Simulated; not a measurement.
C3H6OSi can be A, `O=C1CC[SiH2]1`, or B, `CC1[SiH2]C1=O`.

Program: an electronic-structure code. Geometries: PBE0-D4/def2-TZVP. ΔE: electronic, gas phase. CBS: MP2 limit from def2 TZ/QZ plus the TZ coupled-cluster correction, frozen cores. DFT in def2-TZVPP. B3LYP here is the variant with VWN-RPA as its local correlation; programs differ in this.

Problem. Which is lower in electronic energy at CCSD(T)/CBS, and by how much? (Best estimate.)

Solution. Computed: A, by 24.4 kcal/mol.

Problem. Give E(B) − E(A) in kcal/mol with CCSD(T)/def2-TZVPP, B3LYP-D4, MP2/def2-TZVPP, r2SCAN-D4, HF/def2-TZVPP, ωB97M-V, B3LYP. (Best estimate.)

Solution. The program gave: CCSD(T)/def2-TZVPP 24.3, B3LYP-D4 22.7, MP2/def2-TZVPP 23.9, r2SCAN-D4 21.5, HF/def2-TZVPP 28.5, ωB97M-V 24.7, B3LYP 22.3. None reverses the order clearly.

Largest T1 diagnostic: 0.016.

In def2-TZVPP, CCSD(T) changes the Hartree–Fock value by −4.1 kcal/mol (the triples alone add −1.1 kcal/mol) and MP2 changes it by −4.6 kcal/mol. From PBE to PBE0 (25 % exact exchange), in def2-TZVPP and without D4, E(B) − E(A) moves by +2.7 kcal/mol.

Wall-clock times of runs on species here (11 atoms): PBE0-D4/def2-TZVPP single point (2 runs), 1.9 to 2.8 s each; PBE0-D4/def2-TZVP vibrational analysis, 2.2 min. They ran on 4 threads of Arm Neoverse V1 or virtual AMD Turin. The hosts were shared with other jobs. The program was a development build.
